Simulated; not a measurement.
The numbers below are computed, except where a source is named.
Ir, 77 electrons, occupied as [Xe] 4f14 5d7 6s2.

Level of theory: scalar-relativistic Kohn-Sham, exchange-only B88, spin-polarised, spherical densities, finite nucleus; open shells are filled with parallel spins first (spin-orbit coupling, left out, can overturn this in heavy ions); Fermi nuclear charge, rms radius 5.4032 fm (a radial shooting solver on a logarithmic mesh with Libxc functionals).

Energy parts (eV):
total: -484933.71
kinetic: 539020.32
electron-nucleus: -1203305.95
Hartree: 188680.53
exchange: -9328.61

Orbitals (lengths in bohr, moments of r in powers of bohr; <r^-3> diverges for s and p1/2):
orbital  occ.  eigenvalue (eV)  <r^-3>
1s up       1        -76106.88       -
1s down     1        -76106.88       -
2s up       1        -13313.90       -
2s down     1        -13313.72       -
2p up       3        -11570.20   23050
2p down     3        -11570.06   23050
3s up       1        -3112.973       -
3s down     1        -3112.911       -
3p up       3        -2602.876    5219
3p down     3        -2602.805    5219
3d up       5        -2040.345   657.7
3d down     5        -2040.219   657.6
4s up       1        -662.9785       -
4s down     1        -662.7995       -
4p up       3        -495.6099    1239
4p down     3        -495.4402    1238
4d up       5        -289.8217   135.3
4d down     5        -289.6205   135.3
4f up       7         -61.1472   24.95
4f down     7         -60.8148   25.04
5s up       1         -97.5796       -
5s down     1         -96.0703       -
5p up       3         -54.5182   196.8
5p down     3         -52.6044   200.2
5d up       5          -7.1316   10.71
5d down     2          -5.0250   10.42
6s up       1          -6.0926       -
6s down     1          -4.9968       -

The highest occupied level is 6s down at -4.997 eV. Summed over all electrons, <r^2> = 66.54 bohr^2, which gives a Langevin (diamagnetic) susceptibility term of -52.7 x 10^-6 cm^3/mol. The density falls to 0.001 e/bohr^3 at r = 4.57 bohr. The electron density at the nucleus is 1.949e+06 e/bohr^3 (large components only). For comparison, the ionisation energy in NIST's Atomic Spectra Database is 8.967 eV (measured). In exact Kohn-Sham theory the highest level is minus the ionisation energy, but local and semilocal functionals leave it too shallow, through self-interaction and a potential that decays too fast; potentials with the right tail come closer. The spin density at the nucleus is 2.15 e/bohr^3 (1s -0.07, 2s -1.47, 3s 0.09, 4s 1.56, 5s -16.79, 6s 18.83). Spin moment in Bohr magnetons: 3.

Cost: the calculation behind this took 0.42 s (wall time) on one thread (processor not recorded).
